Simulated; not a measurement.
The ytterbium ion Yb4+, 66 electrons, occupied as [Xe] 4f12. Method: Dirac Kohn-Sham, PBE, spin-unpolarised, spherical densities, finite nucleus; open shells fill j = l - 1/2 first; Fermi nuclear charge, rms radius 5.3108 fm; computed with a radial shooting solver on a logarithmic mesh with Libxc functionals.

Normalised radial functions P(r) = r R(r) (large component), r in bohr:

| r | 4d3/2 | 4d5/2 | 4f5/2 |
|---|---|---|---|
| 0.002865 | 0.0004 | 0.0002 | 0.0000 |
| 0.003791 | 0.0007 | 0.0004 | 0.0000 |
| 0.004976 | 0.0014 | 0.0009 | 0.0000 |
| 0.006584 | 0.0029 | 0.0020 | 0.0000 |
| 0.008642 | 0.0058 | 0.0042 | 0.0000 |
| 0.01143 | 0.0117 | 0.0091 | 0.0001 |
| 0.01513 | 0.0234 | 0.0191 | 0.0003 |
| 0.01986 | 0.0453 | 0.0383 | 0.0008 |
| 0.02628 | 0.0868 | 0.0759 | 0.0020 |
| 0.03449 | 0.1575 | 0.1415 | 0.0051 |
| 0.04563 | 0.2757 | 0.2534 | 0.0129 |
| 0.06038 | 0.4478 | 0.4202 | 0.0309 |
| 0.07925 | 0.6504 | 0.6216 | 0.0687 |
| 0.1049 | 0.8279 | 0.8071 | 0.1457 |
| 0.1376 | 0.8458 | 0.8446 | 0.2784 |
| 0.1821 | 0.5562 | 0.5843 | 0.4894 |
| 0.241 | -0.0886 | -0.0349 | 0.7615 |
| 0.3163 | -0.8631 | -0.8051 | 1.0242 |
| 0.4185 | -1.4199 | -1.3853 | 1.1949 |
| 0.5493 | -1.4478 | -1.4483 | 1.1882 |
| 0.7268 | -1.0363 | -1.0612 | 1.0121 |
| 0.9616 | -0.5269 | -0.5535 | 0.7441 |
| 1.262 | -0.1913 | -0.2071 | 0.4788 |
| 1.67 | -0.0435 | -0.0489 | 0.2558 |
| 2.192 | -0.0060 | -0.0071 | 0.1123 |
| 2.9 | -0.0004 | -0.0005 | 0.0358 |
| 3.838 | 0.0000 | 0.0000 | 0.0074 |

4d3/2: eigenvalue -239.07 eV, 1 radial node at r = 0.233 bohr, <r> = 0.550 bohr, 90 % of the charge inside 0.826 bohr. 4d5/2: eigenvalue -229.80 eV, 1 radial node at r = 0.238 bohr, <r> = 0.561 bohr, 90 % of the charge inside 0.843 bohr. 4f5/2: eigenvalue -57.826 eV, 0 radial nodes, <r> = 0.692 bohr, 90 % of the charge inside 1.17 bohr.

Run time: the run behind this needed 0.19 s on one thread (processor not recorded).
